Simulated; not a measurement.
# Molecular dynamics of C$_{3}$H$_{8}$OSe

input.yaml

```yaml
crystal:
  periodic: [false, false, false]
  atoms:
    - { symbol: C, position_ang: [-1.362424, 0.878444, 1.357929] }
    - { symbol: O, position_ang: [-0.443974, -0.063539, 0.857711] }
    - { symbol: C, position_ang: [-0.448628, -0.179045, -0.573118] }
    - { symbol: C, position_ang: [0.648895, -1.030332, -1.112988] }
    - { symbol: Se, position_ang: [2.386768, -0.554938, -0.093728] }
    - { symbol: H, position_ang: [-1.209169, 1.896665, 0.919515] }
    - { symbol: H, position_ang: [-1.220879, 0.944852, 2.455377] }
    - { symbol: H, position_ang: [-2.423557, 0.587079, 1.159558] }
    - { symbol: H, position_ang: [-1.401031, -0.656241, -0.925425] }
    - { symbol: H, position_ang: [-0.431723, 0.851992, -1.013721] }
    - { symbol: H, position_ang: [2.516281, -1.296817, -1.418905] }
    - { symbol: H, position_ang: [0.60968, -2.071977, -0.715219] }
    - { symbol: H, position_ang: [2.80016, 0.659055, -0.882085] }
basis:
  gaussian: { orbitals: def2-SVP }
hamiltonian:
  xc: pbe
md:
  timestep: 0.5
  n_steps: 200
  ensemble: nve
  temperature: 100.0
  initial_velocities: maxwell_boltzmann
  seed: 3567
```

Command:

```bash
$ dft run input.yaml --threads 2 --pin off --max-ram 3072MiB --backend cpu --events-out ev --progress --plain --runs-dir out
```

It starts at the highest image of a converged band. Of that band: Neighbouring images differ by up to 3.1 eV, so the band resolves the path poorly. A vibrational analysis at the climbing image gives one clearly imaginary mode, 901i cm⁻¹: a first-order saddle point.

Output, in part (one step line in 3, the closing report, with atoms numbered from 0):

```
md step     0: t =     0.00 fs  T =   100.0 K  F+E_penalty+E_count = -70605.45996438 eV  E_kin = 0.142186 eV  conserved = -70605.31777838 eV  (31 SCF iters)
md step     3: t =     1.50 fs  T =    79.8 K  F+E_penalty+E_count = -70605.43070631 eV  E_kin = 0.113415 eV  conserved = -70605.31729148 eV  (33 SCF iters)
md step     6: t =     3.00 fs  T =    55.0 K  F+E_penalty+E_count = -70605.39512761 eV  E_kin = 0.078216 eV  conserved = -70605.31691173 eV  (32 SCF iters)
md step     9: t =     4.50 fs  T =    58.2 K  F+E_penalty+E_count = -70605.40000315 eV  E_kin = 0.082754 eV  conserved = -70605.31724913 eV  (32 SCF iters)
md step    12: t =     6.00 fs  T =    62.7 K  F+E_penalty+E_count = -70605.40668354 eV  E_kin = 0.089119 eV  conserved = -70605.31756439 eV  (32 SCF iters)
md step    15: t =     7.50 fs  T =    45.6 K  F+E_penalty+E_count = -70605.38188301 eV  E_kin = 0.064794 eV  conserved = -70605.31708934 eV  (32 SCF iters)
md step    18: t =     9.00 fs  T =    46.8 K  F+E_penalty+E_count = -70605.38331530 eV  E_kin = 0.066482 eV  conserved = -70605.31683308 eV  (32 SCF iters)
md step    21: t =    10.50 fs  T =    84.1 K  F+E_penalty+E_count = -70605.43701474 eV  E_kin = 0.119516 eV  conserved = -70605.31749898 eV  (32 SCF iters)
md step    24: t =    12.00 fs  T =   108.2 K  F+E_penalty+E_count = -70605.47121933 eV  E_kin = 0.153855 eV  conserved = -70605.31736480 eV  (32 SCF iters)
md step    27: t =    13.50 fs  T =   126.5 K  F+E_penalty+E_count = -70605.49665500 eV  E_kin = 0.179894 eV  conserved = -70605.31676051 eV  (33 SCF iters)
md step    30: t =    15.00 fs  T =   189.9 K  F+E_penalty+E_count = -70605.58666271 eV  E_kin = 0.270072 eV  conserved = -70605.31659062 eV  (32 SCF iters)
md step    33: t =    16.50 fs  T =   320.7 K  F+E_penalty+E_count = -70605.77222509 eV  E_kin = 0.455921 eV  conserved = -70605.31630380 eV  (32 SCF iters)
md step    36: t =    18.00 fs  T =   554.5 K  F+E_penalty+E_count = -70606.10365115 eV  E_kin = 0.788491 eV  conserved = -70605.31516061 eV  (31 SCF iters)
md step    39: t =    19.50 fs  T =  1000.2 K  F+E_penalty+E_count = -70606.73749014 eV  E_kin = 1.422135 eV  conserved = -70605.31535527 eV  (31 SCF iters)
md step    42: t =    21.00 fs  T =  1618.3 K  F+E_penalty+E_count = -70607.62380667 eV  E_kin = 2.300964 eV  conserved = -70605.32284273 eV  (30 SCF iters)
md step    45: t =    22.50 fs  T =  2096.2 K  F+E_penalty+E_count = -70608.29488879 eV  E_kin = 2.980463 eV  conserved = -70605.31442575 eV  (30 SCF iters)
md step    48: t =    24.00 fs  T =  2567.9 K  F+E_penalty+E_count = -70608.98445846 eV  E_kin = 3.651211 eV  conserved = -70605.33324715 eV  (30 SCF iters)
md step    51: t =    25.50 fs  T =  2177.8 K  F+E_penalty+E_count = -70608.41857360 eV  E_kin = 3.096488 eV  conserved = -70605.32208593 eV  (30 SCF iters)
md step    54: t =    27.00 fs  T =  1464.7 K  F+E_penalty+E_count = -70607.39918631 eV  E_kin = 2.082614 eV  conserved = -70605.31657259 eV  (32 SCF iters)
md step    57: t =    28.50 fs  T =   909.3 K  F+E_penalty+E_count = -70606.60904111 eV  E_kin = 1.292884 eV  conserved = -70605.31615746 eV  (32 SCF iters)
md step    60: t =    30.00 fs  T =   553.5 K  F+E_penalty+E_count = -70606.10328773 eV  E_kin = 0.787032 eV  conserved = -70605.31625585 eV  (34 SCF iters)
md step    63: t =    31.50 fs  T =   380.6 K  F+E_penalty+E_count = -70605.85748990 eV  E_kin = 0.541194 eV  conserved = -70605.31629543 eV  (35 SCF iters)
md step    66: t =    33.00 fs  T =   376.7 K  F+E_penalty+E_count = -70605.85231374 eV  E_kin = 0.535552 eV  conserved = -70605.31676191 eV  (33 SCF iters)
md step    69: t =    34.50 fs  T =   508.8 K  F+E_penalty+E_count = -70606.03991494 eV  E_kin = 0.723470 eV  conserved = -70605.31644490 eV  (33 SCF iters)
md step    72: t =    36.00 fs  T =   805.6 K  F+E_penalty+E_count = -70606.46152005 eV  E_kin = 1.145474 eV  conserved = -70605.31604584 eV  (31 SCF iters)
md step    75: t =    37.50 fs  T =  1288.7 K  F+E_penalty+E_count = -70607.15323895 eV  E_kin = 1.832412 eV  conserved = -70605.32082732 eV  (31 SCF iters)
md step    78: t =    39.00 fs  T =  1449.0 K  F+E_penalty+E_count = -70607.40313831 eV  E_kin = 2.060343 eV  conserved = -70605.34279576 eV  (31 SCF iters)
md step    81: t =    40.50 fs  T =  1055.6 K  F+E_penalty+E_count = -70606.79235007 eV  E_kin = 1.500903 eV  conserved = -70605.29144739 eV  (31 SCF iters)
md step    84: t =    42.00 fs  T =  2159.2 K  F+E_penalty+E_count = -70608.41813938 eV  E_kin = 3.070087 eV  conserved = -70605.34805280 eV  (31 SCF iters)
md step    87: t =    43.50 fs  T =  1782.5 K  F+E_penalty+E_count = -70607.85484830 eV  E_kin = 2.534426 eV  conserved = -70605.32042241 eV  (31 SCF iters)
md step    90: t =    45.00 fs  T =  1146.8 K  F+E_penalty+E_count = -70606.94644423 eV  E_kin = 1.630542 eV  conserved = -70605.31590240 eV  (31 SCF iters)
md step    93: t =    46.50 fs  T =   777.3 K  F+E_penalty+E_count = -70606.42129418 eV  E_kin = 1.105212 eV  conserved = -70605.31608170 eV  (31 SCF iters)
md step    96: t =    48.00 fs  T =   664.3 K  F+E_penalty+E_count = -70606.26118862 eV  E_kin = 0.944590 eV  conserved = -70605.31659911 eV  (31 SCF iters)
md step    99: t =    49.50 fs  T =   762.4 K  F+E_penalty+E_count = -70606.40029006 eV  E_kin = 1.084071 eV  conserved = -70605.31621897 eV  (32 SCF iters)
md step   102: t =    51.00 fs  T =  1106.3 K  F+E_penalty+E_count = -70606.88838576 eV  E_kin = 1.572972 eV  conserved = -70605.31541328 eV  (32 SCF iters)
md step   105: t =    52.50 fs  T =  1743.3 K  F+E_penalty+E_count = -70607.79955681 eV  E_kin = 2.478717 eV  conserved = -70605.32083947 eV  (31 SCF iters)
md step   108: t =    54.00 fs  T =  1941.0 K  F+E_penalty+E_count = -70608.12814616 eV  E_kin = 2.759869 eV  conserved = -70605.36827709 eV  (31 SCF iters)
md step   111: t =    55.50 fs  T =   313.9 K  F+E_penalty+E_count = -70605.70464491 eV  E_kin = 0.446296 eV  conserved = -70605.25834931 eV  (32 SCF iters)
md step   114: t =    57.00 fs  T =  1866.1 K  F+E_penalty+E_count = -70608.01714276 eV  E_kin = 2.653353 eV  conserved = -70605.36378948 eV  (31 SCF iters)
md step   117: t =    58.50 fs  T =  1503.4 K  F+E_penalty+E_count = -70607.45640575 eV  E_kin = 2.137573 eV  conserved = -70605.31883280 eV  (31 SCF iters)
md step   120: t =    60.00 fs  T =   899.8 K  F+E_penalty+E_count = -70606.59526042 eV  E_kin = 1.279419 eV  conserved = -70605.31584105 eV  (32 SCF iters)
md step   123: t =    61.50 fs  T =   572.6 K  F+E_penalty+E_count = -70606.12994986 eV  E_kin = 0.814162 eV  conserved = -70605.31578778 eV  (32 SCF iters)
md step   126: t =    63.00 fs  T =   519.2 K  F+E_penalty+E_count = -70606.05414744 eV  E_kin = 0.738226 eV  conserved = -70605.31592113 eV  (33 SCF iters)
md step   129: t =    64.50 fs  T =   722.1 K  F+E_penalty+E_count = -70606.34345087 eV  E_kin = 1.026768 eV  conserved = -70605.31668321 eV  (33 SCF iters)
md step   132: t =    66.00 fs  T =  1109.1 K  F+E_penalty+E_count = -70606.89477297 eV  E_kin = 1.576955 eV  conserved = -70605.31781833 eV  (33 SCF iters)
md step   135: t =    67.50 fs  T =  1594.5 K  F+E_penalty+E_count = -70607.58505914 eV  E_kin = 2.267132 eV  conserved = -70605.31792669 eV  (31 SCF iters)
md step   138: t =    69.00 fs  T =  2144.5 K  F+E_penalty+E_count = -70608.37568701 eV  E_kin = 3.049223 eV  conserved = -70605.32646360 eV  (31 SCF iters)
md step   141: t =    70.50 fs  T =  1890.0 K  F+E_penalty+E_count = -70608.04065110 eV  E_kin = 2.687267 eV  conserved = -70605.35338441 eV  (31 SCF iters)
md step   144: t =    72.00 fs  T =   912.4 K  F+E_penalty+E_count = -70606.59615801 eV  E_kin = 1.297259 eV  conserved = -70605.29889876 eV  (31 SCF iters)
md step   147: t =    73.50 fs  T =  1645.1 K  F+E_penalty+E_count = -70607.67890994 eV  E_kin = 2.339064 eV  conserved = -70605.33984614 eV  (31 SCF iters)
md step   150: t =    75.00 fs  T =  1251.1 K  F+E_penalty+E_count = -70607.09709523 eV  E_kin = 1.778842 eV  conserved = -70605.31825339 eV  (31 SCF iters)
md step   153: t =    76.50 fs  T =   829.3 K  F+E_penalty+E_count = -70606.49623827 eV  E_kin = 1.179212 eV  conserved = -70605.31702605 eV  (31 SCF iters)
md step   156: t =    78.00 fs  T =   593.3 K  F+E_penalty+E_count = -70606.16136112 eV  E_kin = 0.843575 eV  conserved = -70605.31778562 eV  (31 SCF iters)
md step   159: t =    79.50 fs  T =   505.5 K  F+E_penalty+E_count = -70606.03459634 eV  E_kin = 0.718682 eV  conserved = -70605.31591413 eV  (31 SCF iters)
md step   162: t =    81.00 fs  T =   691.9 K  F+E_penalty+E_count = -70606.30037055 eV  E_kin = 0.983856 eV  conserved = -70605.31651467 eV  (31 SCF iters)
md step   165: t =    82.50 fs  T =  1129.5 K  F+E_penalty+E_count = -70606.92270268 eV  E_kin = 1.605921 eV  conserved = -70605.31678152 eV  (31 SCF iters)
md step   168: t =    84.00 fs  T =  1772.1 K  F+E_penalty+E_count = -70607.83932962 eV  E_kin = 2.519743 eV  conserved = -70605.31958624 eV  (31 SCF iters)
md step   171: t =    85.50 fs  T =  2238.7 K  F+E_penalty+E_count = -70608.52629229 eV  E_kin = 3.183186 eV  conserved = -70605.34310603 eV  (31 SCF iters)
md step   174: t =    87.00 fs  T =  1496.3 K  F+E_penalty+E_count = -70607.42345586 eV  E_kin = 2.127494 eV  conserved = -70605.29596213 eV  (31 SCF iters)
md step   177: t =    88.50 fs  T =  1969.6 K  F+E_penalty+E_count = -70608.14606404 eV  E_kin = 2.800505 eV  conserved = -70605.34555859 eV  (31 SCF iters)
md step   180: t =    90.00 fs  T =  1597.8 K  F+E_penalty+E_count = -70607.59270340 eV  E_kin = 2.271913 eV  conserved = -70605.32079081 eV  (31 SCF iters)
md step   183: t =    91.50 fs  T =   940.8 K  F+E_penalty+E_count = -70606.65378159 eV  E_kin = 1.337732 eV  conserved = -70605.31604925 eV  (32 SCF iters)
md step   186: t =    93.00 fs  T =   573.9 K  F+E_penalty+E_count = -70606.13305372 eV  E_kin = 0.815978 eV  conserved = -70605.31707544 eV  (33 SCF iters)
md step   189: t =    94.50 fs  T =   438.7 K  F+E_penalty+E_count = -70605.93892705 eV  E_kin = 0.623809 eV  conserved = -70605.31511797 eV  (33 SCF iters)
md step   192: t =    96.00 fs  T =   680.1 K  F+E_penalty+E_count = -70606.28160362 eV  E_kin = 0.966983 eV  conserved = -70605.31462024 eV  (33 SCF iters)
md step   195: t =    97.50 fs  T =  1316.5 K  F+E_penalty+E_count = -70607.19301386 eV  E_kin = 1.871908 eV  conserved = -70605.32110557 eV  (33 SCF iters)
md step   198: t =    99.00 fs  T =  1683.8 K  F+E_penalty+E_count = -70607.73494257 eV  E_kin = 2.394180 eV  conserved = -70605.34076297 eV  (32 SCF iters)
md step   200: t =   100.00 fs  T =  1309.6 K  F+E_penalty+E_count = -70607.17036045 eV  E_kin = 1.862026 eV  conserved = -70605.30833491 eV  (31 SCF iters)
Total energy: -70607.17039532 eV, -2594.7656527689 hartree
Atom 0 at    -1.672140     0.947018     1.367105 Å, force     0.446808    -1.973694    -2.323823 eV/Å
Atom 1 at    -0.694289    -0.113397     0.977775 Å, force    -1.463265     1.538750    -2.617035 eV/Å
Atom 2 at    -0.491047    -0.007448    -0.596261 Å, force     2.766717    -1.190030     2.967578 eV/Å
Atom 3 at     0.670320    -1.098432    -0.865700 Å, force    -2.258758     3.860419     9.081544 eV/Å
Atom 4 at     2.520172    -0.585406    -0.150614 Å, force    -0.694524     0.100308     0.111755 eV/Å
Atom 5 at    -1.292405     1.919743     1.072438 Å, force     0.419555     0.947551     0.057075 eV/Å
Atom 6 at    -1.912174     0.907609     2.419597 Å, force     0.081680    -0.261862     0.881315 eV/Å
Atom 7 at    -2.609848     0.801841     0.750975 Å, force     0.188447     0.050887     0.525800 eV/Å
Atom 8 at    -1.392841    -0.119655    -1.255650 Å, force     0.030583    -0.189176     0.628155 eV/Å
Atom 9 at     0.020140     0.996120    -0.774723 Å, force    -0.734756    -0.588630    -0.042006 eV/Å
Atom 10 at     0.896335    -1.218766    -1.747534 Å, force     2.096710    -0.503356   -10.719563 eV/Å
Atom 11 at     0.550497    -2.119470    -0.596463 Å, force    -0.782692    -1.344870     1.467155 eV/Å
Atom 12 at     2.442228     0.875173    -0.518721 Å, force    -0.096505    -0.446296    -0.017952 eV/Å
Dipole moment:    -0.391366     0.242566    -0.324568 e Å
```

All steps were run. Fragments with unpaired electrons part while the orbitals are held closed-shell, so from then on the energies and the motion are artefacts of the method.

The step under study would form Se5–H11 and break C4–H11. These pairs go: Se5–H11 1.52 → 2.36 Å, C4–H11 1.91 → 0.92 Å. In the last frame they stand as before the step (other bonds may differ from the relaxed reactants and products). These pairs come and go: their bonding changes 12 times, last at 98 of 100 fs, so the outcome isn't settled. It ends as one piece, C3H8OSe. Pairs count as bonded within 1.25 times the sum of covalent radii (0.12 Å more for H–H).

Last frame:

```xyz
13
Properties=species:S:1:pos:R:3
C -1.672 0.947 1.367
O -0.694 -0.113 0.978
C -0.491 -0.007 -0.596
C 0.670 -1.098 -0.866
Se 2.520 -0.585 -0.151
H -1.292 1.920 1.072
H -1.912 0.908 2.420
H -2.610 0.802 0.751
H -1.393 -0.120 -1.256
H 0.020 0.996 -0.775
H 0.896 -1.219 -1.748
H 0.550 -2.119 -0.597
H 2.442 0.875 -0.519
```

Run time: 3.2 min on 2 threads of AMD EPYC 9R45 96-Core Processor (Zen 5) (shared host), peak memory 0.18 GiB.
